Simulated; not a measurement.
Kohn–Sham single points on CH₃F₂STa, SMILES `[CH3][Ta]([F])([F])=[S]`.

```yaml
crystal:
  periodic: [false, false, false]
  atoms:
    - {symbol: C, position_ang: [-0.927351, -0.089557, 0.600668]}
    - {symbol: Ta, position_ang: [0.838873, -0.028225, -0.584640]}
    - {symbol: F, position_ang: [1.981247, -1.337163, 0.089328]}
    - {symbol: F, position_ang: [0.301358, -0.235300, -2.356863]}
    - {symbol: S, position_ang: [1.630185, 1.942525, -0.240358]}
    - {symbol: H, position_ang: [-1.406832, -1.069983, 0.488588]}
    - {symbol: H, position_ang: [-0.693620, 0.072768, 1.656845]}
    - {symbol: H, position_ang: [-1.631761, 0.687734, 0.290632]}
basis:
  gaussian: {orbitals: def2-TZVPP}
hamiltonian: {xc: {name: PBE-QIDH}}
```

```sh
$ dft run in.yaml --threads 4 --pin off --events-out ev --progress --plain --max-ram 10444MiB
```

It prints (some lines left out):

```
Functional definition: PBE-QIDH
1430 factors; integrals over basis functions are off by at most 1.1e-3 eV
mean field evaluation 1: about -18879.1804 eV, gradient 6.1e1 eV
mean field evaluation 2: about -18879.3291 eV, gradient 6.1e1 eV
mean field evaluation 4: about -18886.3748 eV, gradient 1.2e1 eV
mean field evaluation 8: about -18886.7834 eV, gradient 1.0e0 eV
mean field evaluation 16: about -18886.7865 eV, gradient 1.5e-3 eV
mean field -18886.78650494 eV, -694.0766021329 hartree, gradient 3.9e-6 eV, S^2 0.000000; 0 other end points of the search recorded, 0 dependent functions left out
8 core orbitals not correlated: weight in the atoms' cores, before any rotation towards them, 1.000 or more for the frozen orbitals, at most 0.000 for the correlated occupied ones
reference -18886.78651673 eV, -694.0766025661 hartree; 20, 20 occupied and 205, 205 virtual orbitals, 1430 factors
second order -38.72750028 eV of doubles, -0.00000000 eV of singles
Total energy: -18899.69568349 eV, -694.5510056944 hartree
```

It took 5.5 s on 4 threads of an Arm Neoverse V2 on a shared host, with 0.59 GiB of host memory at the peak.

The same input with `hamiltonian: {xc: lda}` (abridged; 1.2 s):

```
Functional definition: SPW92
mean field evaluation 16: about -18831.2290 eV, gradient 7.6e-3 eV
mean field -18831.22903776 eV, -692.0349028723 hartree, gradient 7.9e-5 eV, S^2 0.000000
Total energy: -18831.22907540 eV, -692.0349042554 hartree
```

The same input with `hamiltonian: {xc: {name: B2PLYP}}` (abridged; 5.5 s):

```
Functional definition: B2PLYP
mean field evaluation 16: about -18894.4595 eV, gradient 1.3e-3 eV
mean field -18894.45948532 eV, -694.3585789611 hartree, gradient 9.3e-6 eV, S^2 0.000000
8 core orbitals not correlated: weight in the atoms' cores, before any rotation towards them, 1.000 or more for the frozen orbitals, at most 0.000 for the correlated occupied ones
second order -41.83991455 eV of doubles, -0.00000000 eV of singles
Total energy: -18905.75642268 eV, -694.7737337514 hartree
```

The same input with `hamiltonian: {xc: r2scan, dispersion: d4}` and forces (abridged; 5.5 s):

```
Functional definition: r2SCAN
mean field evaluation 16: about -18913.3994 eV, gradient 9.5e-4 eV
mean field -18913.39939499 eV, -695.0546078034 hartree, gradient 6.9e-5 eV, S^2 0.000000
Total energy: -18913.44248817 eV, -695.0561914487 hartree
Atom 0 force    -0.038706    -0.014194     0.020157 eV/Å
Atom 1 force    -0.138313    -0.234564    -0.010679 eV/Å
Atom 2 force     0.066454    -0.061006     0.037172 eV/Å
Atom 3 force    -0.024010    -0.001682    -0.094513 eV/Å
Atom 4 force     0.143491     0.310949     0.041508 eV/Å
Atom 5 force     0.000801     0.012228     0.004945 eV/Å
Atom 6 force    -0.014035     0.000130    -0.012664 eV/Å
Atom 7 force     0.004319    -0.011861     0.014074 eV/Å
Dipole moment:    -0.395561    -0.376936     0.101854 e Å
```

Changing it to `hamiltonian: {xc: {name: r2SCAN0}, dispersion: d4}` (abridged; 5.5 s):

```
Functional definition: r2SCAN0
mean field evaluation 16: about -18910.6976 eV, gradient 1.2e-4 eV
mean field -18910.69758467 eV, -694.9553181052 hartree, gradient 5.1e-5 eV, S^2 0.000000
Total energy: -18910.75007886 eV, -694.9572472314 hartree
```

With the line `hamiltonian: {xc: {name: BLYP}, dispersion: d4}` (abridged; 2 s):

```
Functional definition: BLYP
mean field evaluation 16: about -18914.7946 eV, gradient 7.5e-3 eV
mean field -18914.79462040 eV, -695.1058813913 hartree, gradient 2.7e-5 eV, S^2 0.000000
Total energy: -18915.17654900 eV, -695.1199170088 hartree
```
